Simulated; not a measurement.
Molecular dynamics of ClF2HSi

Input:

```yaml
crystal:
  periodic: [false, false, false]
  atoms:
    - { symbol: Si, position_ang: [-0.011214, -0.019987, 0.028854] }
    - { symbol: Cl, position_ang: [0.010396, 0.017857, 2.075432] }
    - { symbol: F, position_ang: [1.515663, 0.010489, -0.510605] }
    - { symbol: F, position_ang: [-0.748158, 1.317526, -0.51084] }
    - { symbol: H, position_ang: [-0.703886, -1.219885, -0.498042] }
basis:
  gaussian: { orbitals: def2-SVP }
hamiltonian:
  xc: pbe
md:
  timestep: 0.5
  n_steps: 250
  ensemble: nvt_langevin
  temperature: 700.0
  initial_velocities: maxwell_boltzmann
  seed: 630943
  friction: 1.0
```

Run as:

```bash
$ dft run input.yaml --threads 1 --pin off --max-ram 2048MiB --backend cpu --events-out ev --progress --plain --runs-dir out
```

It starts from a relaxed structure.

Output, in part (one step line in 3, the closing report, with atoms numbered from 0):

```
md step     0: t =     0.00 fs  T =   560.0 K  F+E_penalty+E_count = -25829.68325396 eV  E_kin = 0.361928 eV  (24 SCF iters)
md step     3: t =     1.50 fs  T =   721.2 K  F+E_penalty+E_count = -25829.67649468 eV  E_kin = 0.466125 eV  (28 SCF iters)
md step     6: t =     3.00 fs  T =   634.4 K  F+E_penalty+E_count = -25829.66843331 eV  E_kin = 0.410018 eV  (28 SCF iters)
md step     9: t =     4.50 fs  T =   541.2 K  F+E_penalty+E_count = -25829.65718886 eV  E_kin = 0.349761 eV  (28 SCF iters)
md step    12: t =     6.00 fs  T =  1047.8 K  F+E_penalty+E_count = -25829.65635949 eV  E_kin = 0.677211 eV  (28 SCF iters)
md step    15: t =     7.50 fs  T =   874.7 K  F+E_penalty+E_count = -25829.62561673 eV  E_kin = 0.565340 eV  (28 SCF iters)
md step    18: t =     9.00 fs  T =  1056.3 K  F+E_penalty+E_count = -25829.59181593 eV  E_kin = 0.682670 eV  (28 SCF iters)
md step    21: t =    10.50 fs  T =   477.3 K  F+E_penalty+E_count = -25829.61220535 eV  E_kin = 0.308498 eV  (28 SCF iters)
md step    24: t =    12.00 fs  T =   811.3 K  F+E_penalty+E_count = -25829.63858479 eV  E_kin = 0.524338 eV  (28 SCF iters)
md step    27: t =    13.50 fs  T =   584.8 K  F+E_penalty+E_count = -25829.63299189 eV  E_kin = 0.377974 eV  (27 SCF iters)
md step    30: t =    15.00 fs  T =   906.2 K  F+E_penalty+E_count = -25829.62436837 eV  E_kin = 0.585677 eV  (28 SCF iters)
md step    33: t =    16.50 fs  T =   613.5 K  F+E_penalty+E_count = -25829.60666932 eV  E_kin = 0.396486 eV  (28 SCF iters)
md step    36: t =    18.00 fs  T =  1018.0 K  F+E_penalty+E_count = -25829.54228384 eV  E_kin = 0.657954 eV  (28 SCF iters)
md step    39: t =    19.50 fs  T =   332.5 K  F+E_penalty+E_count = -25829.51399183 eV  E_kin = 0.214874 eV  (28 SCF iters)
md step    42: t =    21.00 fs  T =   525.1 K  F+E_penalty+E_count = -25829.50443229 eV  E_kin = 0.339400 eV  (28 SCF iters)
md step    45: t =    22.50 fs  T =   521.2 K  F+E_penalty+E_count = -25829.50487839 eV  E_kin = 0.336837 eV  (28 SCF iters)
md step    48: t =    24.00 fs  T =   536.0 K  F+E_penalty+E_count = -25829.55801127 eV  E_kin = 0.346396 eV  (28 SCF iters)
md step    51: t =    25.50 fs  T =   656.4 K  F+E_penalty+E_count = -25829.60901415 eV  E_kin = 0.424210 eV  (28 SCF iters)
md step    54: t =    27.00 fs  T =   534.8 K  F+E_penalty+E_count = -25829.57102367 eV  E_kin = 0.345666 eV  (28 SCF iters)
md step    57: t =    28.50 fs  T =   876.5 K  F+E_penalty+E_count = -25829.59248715 eV  E_kin = 0.566501 eV  (28 SCF iters)
md step    60: t =    30.00 fs  T =   870.1 K  F+E_penalty+E_count = -25829.62160162 eV  E_kin = 0.562340 eV  (28 SCF iters)
md step    63: t =    31.50 fs  T =   634.2 K  F+E_penalty+E_count = -25829.61254744 eV  E_kin = 0.409853 eV  (28 SCF iters)
md step    66: t =    33.00 fs  T =   402.4 K  F+E_penalty+E_count = -25829.58198256 eV  E_kin = 0.260071 eV  (29 SCF iters)
md step    69: t =    34.50 fs  T =   951.1 K  F+E_penalty+E_count = -25829.64607382 eV  E_kin = 0.614673 eV  (28 SCF iters)
md step    72: t =    36.00 fs  T =   856.1 K  F+E_penalty+E_count = -25829.63081804 eV  E_kin = 0.553310 eV  (28 SCF iters)
md step    75: t =    37.50 fs  T =   550.6 K  F+E_penalty+E_count = -25829.58899091 eV  E_kin = 0.355840 eV  (28 SCF iters)
md step    78: t =    39.00 fs  T =   512.1 K  F+E_penalty+E_count = -25829.54217423 eV  E_kin = 0.330945 eV  (28 SCF iters)
md step    81: t =    40.50 fs  T =   393.7 K  F+E_penalty+E_count = -25829.56674711 eV  E_kin = 0.254450 eV  (28 SCF iters)
md step    84: t =    42.00 fs  T =   545.1 K  F+E_penalty+E_count = -25829.56849453 eV  E_kin = 0.352271 eV  (28 SCF iters)
md step    87: t =    43.50 fs  T =   662.2 K  F+E_penalty+E_count = -25829.49845232 eV  E_kin = 0.427996 eV  (28 SCF iters)
md step    90: t =    45.00 fs  T =   340.2 K  F+E_penalty+E_count = -25829.53086939 eV  E_kin = 0.219845 eV  (28 SCF iters)
md step    93: t =    46.50 fs  T =   686.2 K  F+E_penalty+E_count = -25829.57523838 eV  E_kin = 0.443517 eV  (28 SCF iters)
md step    96: t =    48.00 fs  T =   461.2 K  F+E_penalty+E_count = -25829.49670296 eV  E_kin = 0.298102 eV  (28 SCF iters)
md step    99: t =    49.50 fs  T =   569.0 K  F+E_penalty+E_count = -25829.50244610 eV  E_kin = 0.367749 eV  (28 SCF iters)
md step   102: t =    51.00 fs  T =   507.7 K  F+E_penalty+E_count = -25829.54465399 eV  E_kin = 0.328152 eV  (29 SCF iters)
md step   105: t =    52.50 fs  T =   788.6 K  F+E_penalty+E_count = -25829.57170105 eV  E_kin = 0.509701 eV  (28 SCF iters)
md step   108: t =    54.00 fs  T =   318.6 K  F+E_penalty+E_count = -25829.60645522 eV  E_kin = 0.205888 eV  (25 SCF iters)
md step   111: t =    55.50 fs  T =   867.3 K  F+E_penalty+E_count = -25829.62056284 eV  E_kin = 0.560558 eV  (28 SCF iters)
md step   114: t =    57.00 fs  T =   901.9 K  F+E_penalty+E_count = -25829.62249872 eV  E_kin = 0.582890 eV  (28 SCF iters)
md step   117: t =    58.50 fs  T =   268.7 K  F+E_penalty+E_count = -25829.62601149 eV  E_kin = 0.173685 eV  (28 SCF iters)
md step   120: t =    60.00 fs  T =   353.2 K  F+E_penalty+E_count = -25829.62964767 eV  E_kin = 0.228263 eV  (28 SCF iters)
md step   123: t =    61.50 fs  T =   492.5 K  F+E_penalty+E_count = -25829.62681815 eV  E_kin = 0.318294 eV  (28 SCF iters)
md step   126: t =    63.00 fs  T =   784.8 K  F+E_penalty+E_count = -25829.58933565 eV  E_kin = 0.507233 eV  (24 SCF iters)
md step   129: t =    64.50 fs  T =   584.1 K  F+E_penalty+E_count = -25829.58011039 eV  E_kin = 0.377494 eV  (28 SCF iters)
md step   132: t =    66.00 fs  T =   772.2 K  F+E_penalty+E_count = -25829.58331970 eV  E_kin = 0.499077 eV  (28 SCF iters)
md step   135: t =    67.50 fs  T =   684.7 K  F+E_penalty+E_count = -25829.60237060 eV  E_kin = 0.442530 eV  (28 SCF iters)
md step   138: t =    69.00 fs  T =  1104.3 K  F+E_penalty+E_count = -25829.60425430 eV  E_kin = 0.713704 eV  (28 SCF iters)
md step   141: t =    70.50 fs  T =   534.5 K  F+E_penalty+E_count = -25829.61945385 eV  E_kin = 0.345416 eV  (28 SCF iters)
md step   144: t =    72.00 fs  T =   886.5 K  F+E_penalty+E_count = -25829.60530314 eV  E_kin = 0.572968 eV  (25 SCF iters)
md step   147: t =    73.50 fs  T =   737.4 K  F+E_penalty+E_count = -25829.62175164 eV  E_kin = 0.476558 eV  (27 SCF iters)
md step   150: t =    75.00 fs  T =   713.2 K  F+E_penalty+E_count = -25829.59432357 eV  E_kin = 0.460944 eV  (28 SCF iters)
md step   153: t =    76.50 fs  T =   992.4 K  F+E_penalty+E_count = -25829.56778924 eV  E_kin = 0.641366 eV  (27 SCF iters)
md step   156: t =    78.00 fs  T =   454.9 K  F+E_penalty+E_count = -25829.54577703 eV  E_kin = 0.294000 eV  (27 SCF iters)
md step   159: t =    79.50 fs  T =   460.1 K  F+E_penalty+E_count = -25829.55832097 eV  E_kin = 0.297380 eV  (27 SCF iters)
md step   162: t =    81.00 fs  T =   710.1 K  F+E_penalty+E_count = -25829.54566218 eV  E_kin = 0.458929 eV  (28 SCF iters)
md step   165: t =    82.50 fs  T =   604.5 K  F+E_penalty+E_count = -25829.49900299 eV  E_kin = 0.390681 eV  (28 SCF iters)
md step   168: t =    84.00 fs  T =   545.7 K  F+E_penalty+E_count = -25829.47524320 eV  E_kin = 0.352697 eV  (27 SCF iters)
md step   171: t =    85.50 fs  T =   707.7 K  F+E_penalty+E_count = -25829.47044623 eV  E_kin = 0.457369 eV  (27 SCF iters)
md step   174: t =    87.00 fs  T =   565.0 K  F+E_penalty+E_count = -25829.56018185 eV  E_kin = 0.365130 eV  (27 SCF iters)
md step   177: t =    88.50 fs  T =  1082.3 K  F+E_penalty+E_count = -25829.54269560 eV  E_kin = 0.699497 eV  (28 SCF iters)
md step   180: t =    90.00 fs  T =   885.2 K  F+E_penalty+E_count = -25829.53497706 eV  E_kin = 0.572131 eV  (28 SCF iters)
md step   183: t =    91.50 fs  T =  1278.4 K  F+E_penalty+E_count = -25829.50255572 eV  E_kin = 0.826223 eV  (28 SCF iters)
md step   186: t =    93.00 fs  T =  1355.2 K  F+E_penalty+E_count = -25829.54252216 eV  E_kin = 0.875876 eV  (28 SCF iters)
md step   189: t =    94.50 fs  T =   756.0 K  F+E_penalty+E_count = -25829.59280234 eV  E_kin = 0.488609 eV  (28 SCF iters)
md step   192: t =    96.00 fs  T =   344.0 K  F+E_penalty+E_count = -25829.59879619 eV  E_kin = 0.222331 eV  (28 SCF iters)
md step   195: t =    97.50 fs  T =   545.2 K  F+E_penalty+E_count = -25829.60971573 eV  E_kin = 0.352345 eV  (28 SCF iters)
md step   198: t =    99.00 fs  T =   699.6 K  F+E_penalty+E_count = -25829.63283479 eV  E_kin = 0.452163 eV  (28 SCF iters)
md step   201: t =   100.50 fs  T =   698.5 K  F+E_penalty+E_count = -25829.62121670 eV  E_kin = 0.451418 eV  (28 SCF iters)
md step   204: t =   102.00 fs  T =   232.9 K  F+E_penalty+E_count = -25829.58478609 eV  E_kin = 0.150493 eV  (28 SCF iters)
md step   207: t =   103.50 fs  T =   815.0 K  F+E_penalty+E_count = -25829.58113936 eV  E_kin = 0.526705 eV  (28 SCF iters)
md step   210: t =   105.00 fs  T =   451.8 K  F+E_penalty+E_count = -25829.55991171 eV  E_kin = 0.291983 eV  (28 SCF iters)
md step   213: t =   106.50 fs  T =   543.0 K  F+E_penalty+E_count = -25829.55059817 eV  E_kin = 0.350911 eV  (28 SCF iters)
md step   216: t =   108.00 fs  T =  1413.7 K  F+E_penalty+E_count = -25829.52703310 eV  E_kin = 0.913705 eV  (28 SCF iters)
md step   219: t =   109.50 fs  T =   681.0 K  F+E_penalty+E_count = -25829.51063339 eV  E_kin = 0.440156 eV  (28 SCF iters)
md step   222: t =   111.00 fs  T =   422.2 K  F+E_penalty+E_count = -25829.50545403 eV  E_kin = 0.272869 eV  (28 SCF iters)
md step   225: t =   112.50 fs  T =   407.0 K  F+E_penalty+E_count = -25829.50407061 eV  E_kin = 0.263025 eV  (28 SCF iters)
md step   228: t =   114.00 fs  T =   710.8 K  F+E_penalty+E_count = -25829.50123348 eV  E_kin = 0.459360 eV  (28 SCF iters)
md step   231: t =   115.50 fs  T =   694.5 K  F+E_penalty+E_count = -25829.47893711 eV  E_kin = 0.448845 eV  (28 SCF iters)
md step   234: t =   117.00 fs  T =   372.9 K  F+E_penalty+E_count = -25829.44801869 eV  E_kin = 0.241002 eV  (29 SCF iters)
md step   237: t =   118.50 fs  T =   659.3 K  F+E_penalty+E_count = -25829.41030128 eV  E_kin = 0.426105 eV  (28 SCF iters)
md step   240: t =   120.00 fs  T =  1072.4 K  F+E_penalty+E_count = -25829.38377674 eV  E_kin = 0.693066 eV  (28 SCF iters)
md step   243: t =   121.50 fs  T =   382.1 K  F+E_penalty+E_count = -25829.37108668 eV  E_kin = 0.246954 eV  (28 SCF iters)
md step   246: t =   123.00 fs  T =   441.6 K  F+E_penalty+E_count = -25829.28675548 eV  E_kin = 0.285419 eV  (28 SCF iters)
md step   249: t =   124.50 fs  T =   941.7 K  F+E_penalty+E_count = -25829.29561720 eV  E_kin = 0.608649 eV  (29 SCF iters)
md step   250: t =   125.00 fs  T =   549.4 K  F+E_penalty+E_count = -25829.29776626 eV  E_kin = 0.355055 eV  (26 SCF iters)
Total energy: -25829.29779102 eV, -949.2091860933 hartree
Atom 0 at    -0.017623    -0.049857     0.048977 Å, force     0.910752     2.014545    -2.481994 eV/Å
Atom 1 at    -0.000461     0.038377     2.101757 Å, force    -0.005233    -0.360121    -0.372294 eV/Å
Atom 2 at     1.572304     0.038607    -0.580079 Å, force    -2.141448    -0.218889     1.136358 eV/Å
Atom 3 at    -0.742690     1.416587    -0.444115 Å, force     0.885263    -2.014039     0.681990 eV/Å
Atom 4 at    -0.693271    -1.170683    -0.789191 Å, force     0.350665     0.578503     1.035940 eV/Å
Dipole moment:    -0.180905    -0.353317     0.120907 e Å
```

The run went to its last step. A run of 0.12 ps of so small a system gives no equilibrium averages. The friction is so strong that the motion is overdamped, so the time scale means little.

The same pairs are bonded in the first frame and the last. Pairs count as bonded within 1.25 times the sum of covalent radii (0.12 Å more for H–H).

Last frame:

```xyz
5
Properties=species:S:1:pos:R:3
Si -0.018 -0.050 0.049
Cl -0.001 0.038 2.102
F 1.572 0.039 -0.580
F -0.743 1.417 -0.444
H -0.693 -1.171 -0.789
```

Run time: 10 min on 1 thread of Arm Neoverse N1, with other jobs on the host, peak memory 0.11 GiB.
